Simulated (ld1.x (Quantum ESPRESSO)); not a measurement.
# Logarithmic derivatives: V, PAW

vanadium (V), PAW, made with ld1.x (Quantum ESPRESSO) 7.5 (PBE, fully relativistic). Core [Ar], reference 3d3 4s1.5 4p0.5. Waves: 4s (bound): rcut 2.30, rcutus 2.45 bohr; 4s channel at 0.55 Ry: rcut 2.30, rcutus 2.45 bohr; 4p (bound): rcut 3.35, rcutus 4.20 bohr; 4p channel at 4.7 Ry: rcut 3.35, rcutus 4.20 bohr; 3d (bound): rcut 1.40, rcutus 1.90 bohr; 3d channel at 2.55 Ry: rcut 1.40, rcutus 1.90 bohr. Local part: all-electron potential smoothed inside 2.20 bohr (lloc = -1). Core correction: Bessel-smoothed model core inside 1.00 bohr. Augmentation charge: PSQ, inside the norm-conserving radii.

Open shells are filled in proportion to 2j + 1 (rel_dist='average').

The phase is arctan(r·u′/u) with u = r·R(r), unwrapped; energies in Ry, scanned from -2 to 5 Ry. A pole is an energy at which the radial function vanishes at the test radius. The pseudo phase is shifted by a multiple of π to meet the all-electron one at the reference energy, and phase errors are pseudo minus all-electron; the curves can meet again beyond the range given. Levels narrower than the energy grid can be missing from the lists of poles.

Problem. For each channel, where are the poles, and over which energies does the pseudopotential scatter like the atom?

Solution.

```tsv
channel	radius (bohr)	reference energy (Ry)	poles, all-electron	poles, pseudo	unbroken range about the reference energy with phases within 0.05 rad	phase error 1 Ry above the reference energy (rad)
s	4.58	-0.38	-0.17, 2.06	-0.17, 1.48, 2.09	below 1.5	-0.000
p1/2	4.58	-0.13	0.27, 2.56	0.25, 2.32	below 0.6	-0.204
p3/2	4.58	-0.13	0.28, 2.58	0.25, 2.33	below 0.6	-0.203
d3/2	4.58	-0.43	-0.42, 1.08, 3.48	-0.42, 1.08, 3.48	below 4.8	+0.003
d5/2	4.58	-0.43	-0.41, 1.08, 3.48	-0.41, 1.09, 3.49	below 4.8	+0.003
```

The ghost test of this file was not conclusive.

Phases in the p1/2 channel:

```csv
E (Ry),all-electron,pseudo
-2.00,1.406,1.405
-1.52,1.377,1.376
-1.04,1.324,1.321
-0.56,1.165,1.160
-0.08,-0.962,-0.963
0.40,-1.640,-1.665
0.88,-1.901,-2.123
1.36,-3.799,-4.362
1.84,-4.549,-4.628
2.32,-4.675,-4.713
2.80,-4.744,-4.773
3.28,-4.816,-4.846
3.76,-4.972,-5.025
4.24,-6.660,-6.799
4.72,-7.655,-7.655
```

Cost: the run behind this took 3.8 s (wall time) on one thread (processor not recorded).
